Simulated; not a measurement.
`C[NH][SnH]([F])[O]C` + `OB(O)Br` → `COB(O)Br` + `C[O][SnH]([NH2])[F]`  (substitution at a C–N bond)

Isolated molecules relaxed with PBE0-D4/def2-TZVP; ΔE leaves out vibrations. CCSD(T)/CBS adds triple-zeta CCSD(T) − MP2 to the extrapolated MP2 energy (def2 sets, frozen cores). DFT in def2-TZVPP. B3LYP here is the variant with VWN-RPA as its local correlation; programs differ in this. Elements past krypton have def2 core potentials. For Br, Sn outer-core shells are correlated without core-valence functions, which leaves a few kJ/mol of doubt a bond. Scalar relativity is left out up to krypton. Each species was taken in one conformer, which may not be the lowest.

**Question.** Is it downhill or uphill in electronic energy at CCSD(T)/CBS, and by how much? (An estimate is asked.)

**Answer.** Computed: Uphill: ΔE = +1.9 kcal/mol.

**Question.** What do these levels give: PBE-D4, PBE0-D4, B3LYP-D4, PBE, r2SCAN, HF/def2-TZVPP, SCS-MP2/def2-TZVPP, HF/def2-QZVPP, MP2/def2-QZVPP, SCS-MP2/def2-QZVPP, HF/CBS(def2), MP2/CBS(def2)? (Best estimate.)

**Answer.** The calculation gave: PBE-D4 1.3, PBE0-D4 1.7, B3LYP-D4 0.9, PBE 1.2, r2SCAN 0.8, HF/def2-TZVPP 0.5, SCS-MP2/def2-TZVPP 1.5, HF/def2-QZVPP 0.6, MP2/def2-QZVPP 2.2, SCS-MP2/def2-QZVPP 1.7, HF/CBS(def2) 0.6, MP2/CBS(def2) 2.3 kcal/mol.

Largest T1 diagnostic among the species: 0.014.

In def2-TZVPP, CCSD(T) changes the Hartree–Fock value by +1.1 kcal/mol (the triples alone add −0.1 kcal/mol) and MP2 changes it by +1.5 kcal/mol.

Wall-clock times of runs on species here (6 to 14 atoms): PBE-D4/def2-TZVPP single point (4 runs), 0.9 to 2.9 s each on 2 to 4 threads, plus one NVIDIA H100 GPU for one of the runs; PBE0-D4/def2-TZVP vibrational analysis (3 runs), 32 s to 2.1 min each on 2 to 4 threads. They ran on various AMD EPYC, Arm Neoverse and Intel Xeon processors (where recorded). Some hosts and some GPUs were shared, so the times are rough. The program was a development build.
